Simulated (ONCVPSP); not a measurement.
Building the ONCV potential for palladium (Pd) (PBEsol, scalar-relativistic).

ONCVPSP 4.0.1 input, shortened (lines: element, Z, core and valence counts, functional; n l f; lmax; l rc ep ncon nbas qcut; lloc lpopt rc5 dvloc0; l nproj debl; icmod fcfact rcfact), PBEsol, scalar-relativistic:

```
  Pd 46.00    8    1  -116133      upf
    1    0    2.00
    2    0    2.00
    2    1    6.00
    3    0    2.00
    3    1    6.00
    3    2   10.00
    4    0    2.00
    4    1    6.00
    4    2    9.50
    2
    0    1.25    0.45    4    8    4.30
    1    1.45    0.05    4    8    5.80
    2    1.30    0.00    4    8    8.80
    4    5    1.00    4.00
    0    1    2.00
    1    2    1.60
    2    2    3.50
    4    0.40    0.00
```

All-electron outer shells of the reference configuration (PBEsol, scalar-relativistic, ld1.x):

```json
{"shell": "4d", "level (eV)": "-9.01", "outermost node (bohr)": "0.45", "outermost maximum (bohr)": "1.10"}
```

(1) Is a potential produced?

## Answers

(1) No. ONCVPSP 4.0.1 stopped with "ERROR pspot: first pseudo wave function has node, program will stop": the optimised pseudo-wave of the first projector has a node, so the radial equation cannot be inverted for a potential. It happened in the s channel.

Timing: the ONCVPSP run behind this lasted 0.47 s of wall time on one thread (processor not recorded).
